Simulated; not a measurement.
The numbers below are computed, except where a source is named.
Bk26+, configuration [Xe] 4f14 5d3. Level of theory: non-relativistic Kohn-Sham, LB94 model potential, spin-polarised, spherical densities, point nucleus; open shells are filled with parallel spins first (spin-orbit coupling, left out, can overturn this in heavy ions); relativity is left out, which matters for an element this heavy (a radial shooting solver on a logarithmic mesh with Libxc functionals).

Unscreened Slater integrals over Kohn-Sham orbitals (hartree). They are taken over the spin-up orbitals.

| integral | value |
|---|---|
| F0(5d,5d) | 1.2906 |
| F2(5d,5d) | 0.68710 |
| F4(5d,5d) | 0.47591 |
| F0(5d,5p) | 1.3179 |
| F2(5d,5p) | 0.70468 |
| G1(5d,5p) | 0.89459 |
| G3(5d,5p) | 0.57318 |
| F0(5d,5s) | 1.3309 |
| G2(5d,5s) | 0.69898 |
| F0(5d,4f) | 1.6138 |
| F2(5d,4f) | 0.47887 |
| F4(5d,4f) | 0.24114 |
| G1(5d,4f) | 0.13435 |
| G3(5d,4f) | 0.14527 |
| G5(5d,4f) | 0.12346 |
| F0(5p,5p) | 1.3479 |
| F2(5p,5p) | 0.72854 |
| F0(5p,5s) | 1.3622 |
| G1(5p,5s) | 0.94566 |
| F0(5p,4f) | 1.6658 |
| F2(5p,4f) | 0.51496 |
| G2(5p,4f) | 0.14390 |
| G4(5p,4f) | 0.13801 |
| F0(5s,5s) | 1.3772 |
| F0(5s,4f) | 1.6929 |
| G3(5s,4f) | 0.14641 |
| F0(4f,4f) | 2.9144 |
| F2(4f,4f) | 1.5268 |
| F4(4f,4f) | 0.99173 |
| F6(4f,4f) | 0.72404 |

Derived for the open shells (J is the average intra-shell exchange parameter used in DFT+U). 5d: Racah B = F2/49 - 5 F4/441 = 0.008627 hartree, C = 35 F4/441 = 0.03777 hartree, C/B = 4.38, F4/F2 = 0.693, J = (F2 + F4)/14 = 0.08307 hartree.

The run behind this took 0.28 s (wall time) on one thread (processor not recorded).
